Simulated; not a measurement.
Reactions of C2H8S2Si (`C[SiH2]SSC`).

Isolated molecules relaxed with PBE0-D4/def2-TZVP; ΔE leaves out vibrations. CBS: MP2 limit from def2 TZ/QZ plus the TZ coupled-cluster correction, frozen cores. This one scheme is used for every species. Triplets are unrestricted, without spin–orbit coupling. Elements past krypton have def2 core potentials. For Sb outer-core shells are correlated without core-valence functions, which leaves a few kJ/mol of doubt a bond. One conformer a species, not always the lowest.

| reaction | CCSD(T)/CBS(def2) (kJ/mol) |
| --- | --- |
| `C[SiH2]SSC` + `CNC=N` → `C/N=C/NC` + `CSS[SiH3]` | 67 |
| `C[SiH2]SSC` + `C[S][SbH2]` → `C[SiH2][S][SbH2]` + `CSSC` | -20 |
| `C[SiH2]SSC` → `CS[SiH](C)S` | ? |
| `C[SiH2]SSC` + `CCSS` → `C[SiH2]CSS` + `CSSC` | 73 |
| `C[SiH2]SSC` → `[SiH3]CCSS` | ? |
| `C[SiH2]SSC` → `[CH2]` (triplet) + `C[SiH2]SS` | 441 |
| `C[SiH2]SSC` + `CBN` → `CBN[SiH2]C` + `CSS` | ? |
| `C[SiH2]SSC` → `[SiH3]CSCS` | 143 |
| `C[SiH2]SSC` → `CSC([SiH3])S` | 140 |
| `C[SiH2]SSC` + `BN[SiH](C)C` → `BN([SiH2]C)[SiH](C)C` + `CSS` | 17 |

Q: Fill in the missing values. (An estimate is asked.)

A: The calculation gave: `C[SiH2]SSC` → `CS[SiH](C)S`: -91.6 kJ/mol; `C[SiH2]SSC` → `[SiH3]CCSS`: +111.1 kJ/mol; `C[SiH2]SSC` + `CBN` → `CBN[SiH2]C` + `CSS`: +22.7 kJ/mol.

Largest T1 diagnostic: 0.013, for `CNC=N`.

Wall-clock times of runs on species here: PBE0-D4/def2-TZVP vibrational analysis (15 runs), 1.9 s to 9.3 min each. They ran on 2 to 4 threads of various AMD EPYC, Arm Neoverse and Intel Xeon processors (where recorded), plus one NVIDIA H100 GPU for one of the runs. Some shared hosts and GPUs; development build.
